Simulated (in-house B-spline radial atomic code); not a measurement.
Whole-atom quantities along the 84-electron series, configuration 1s2 2s2 2p6 3s2 3p6 3d10 4s2 4p6 4d10 4f14 5s2 5p6 5d10 6s2 6p1/2(2) 6p3/2(2). Breit and QED terms are first order and not part of the total energy; the density at the nucleus is averaged over the nuclear charge. Computed with an all-electron radial atomic-structure program (B-spline basis): Dirac-Hartree-Fock, jj configuration that fills j = l - 1/2 first, finite nuclei.

```
 ion   Z  E/Z² (Eh)  Σ<r²> (bohr²)  n(0)/Z³ (bohr⁻³)  Lamb diamagnetic shielding (ppm)  repulsion over attraction  Breit energy (eV)  self-energy (eV)  vacuum polarisation (eV)
  Po  84    -3.1506          75.79            4.8658                           11926.9                    0.14405             717.41            629.31                   -131.28
 At+  85          ?              ?                 ?                                 ?                          ?                  ?                 ?                         ?
Rn2+  86     -3.191         55.727            5.2743                             12399                    0.14183             780.41            693.18                   -148.97
Fr3+  87    -3.2113         49.865            5.5234                           12639.2                    0.14064             813.49            727.25                   -158.72
Ra4+  88    -3.2315         45.243             5.776                           12882.3                    0.13941             847.66            762.84                   -169.06
Ac5+  89    -3.2518         41.454            6.0864                           13129.1                    0.13815             882.96            800.03                   -180.18
Th6+  90     -3.272         38.264            6.3192                           13378.4                    0.13687             919.36            838.87                   -191.76
Pa7+  91          ?              ?                 ?                                 ?                          ?                  ?                 ?                         ?
 U8+  92    -3.3127         33.139            6.9211                           13888.8                    0.13426             995.78            921.94                   -217.44
```

Q: Fill in the row of At+.

A: E/Z² (Eh): -3.1709; Σ<r²> (bohr²): 63.653; n(0)/Z³ (bohr⁻³): 5.1028; Lamb diamagnetic shielding (ppm): 12162.1; repulsion over attraction: 0.14297; Breit energy (eV): 748.42; self-energy (eV): 660.57; vacuum polarisation (eV): -139.94.

Q: Fill in the row of Pa7+.

A: E/Z² (Eh): -3.2924; Σ<r²> (bohr²): 35.525; n(0)/Z³ (bohr⁻³): 6.6892; Lamb diamagnetic shielding (ppm): 13632.5; repulsion over attraction: 0.13557; Breit energy (eV): 957.02; self-energy (eV): 879.5; vacuum polarisation (eV): -204.41.

Q: With what power of Z does the column «self-energy (eV)» change over this range?

A: A fit of the logarithm of its size against log Z from Z = 84 to 92 has slope 4.20. One-loop self-energy scales as Z⁴F(Zα), where F varies slowly.

Run times: 9 timed runs behind this took 1.1 to 1.9 s of wall time each (median 1.5 s), on one thread (processor not recorded).
